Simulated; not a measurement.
Input:

Input:
```yaml
crystal:
  periodic: [false, false, false]
  atoms:
    - {symbol: In, position_ang: [-0.00000000, -0.00000000, -0.60420182]}
    - {symbol: Cl, position_ang: [0.00000000, 0.00000000, 1.74152289]}
basis:
  gaussian:
    orbitals: def2-TZVPD
hamiltonian:
  xc: {name: PBE-QIDH}
total_charge: 1
magnetization: {spin_polarized: true, initial_magnetization: 1}
correlation: {electrons: outside_noble_gas}
```

**Question.** What final total energy does it print?

**Answer.** -649.56234 Eh (PBE-QIDH/def2-TZVPD). The basis has 102 functions.
